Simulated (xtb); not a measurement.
Species: C$_{2}$H$_{6}$N$_{2}$O, SMILES `N/C=N/CO` (charge 0, multiplicity 1).

**Question.** Give a relaxed geometry from xtb with GFN2-xTB.

**Answer.** Several could match; the one computed here: the end point of this relaxation (other conformers can exist; outside a Z-matrix the atoms follow the SMILES, hydrogens last).
Cartesian coordinates (Å) in one orientation:
```xyz
11

N      2.173    -0.049     0.017
C      0.882    -0.079    -0.387
N     -0.063     0.263     0.379
C     -1.405     0.292    -0.113
O     -2.237    -0.517     0.669
H      2.861    -0.573    -0.493
H      2.329     0.088     1.002
H      0.742    -0.358    -1.442
H     -1.751     1.341    -0.076
H     -1.500    -0.077    -1.148
H     -2.031    -0.330     1.592
```
